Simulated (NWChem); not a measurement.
Isomers of C₄H₄O₂, each optimised at PBE0/def2-SVP with NWChem, gas phase unless a solvent is named. Flexible species stand in one conformer each, which need not be the lowest.  Relative energies count from the lowest isomer at each level and are electronic, without zero-point energy, on those geometries.

A: O=C1CC=CO1
B: O=C1C=COC1
C: C#CC1OCO1
D: O1[C@@H](C=C1)C=O

```csv
quantity,A,B,C,D
"relative energy, PBE0/def2-TZVP (kcal/mol)",0.0,8.9,77.0,49.5
"orbital gap (eV), PBE0/def2-SVP",6.78,5.96,7.48,6.16
"highest harmonic frequency (cm⁻¹), PBE0/def2-SVP",3295,3299,3486,3325
"SMD solvation free energy in water, PBE0/def2-SVP (kcal/mol)",-4.7,-6.0,-4.6,-4.1
```
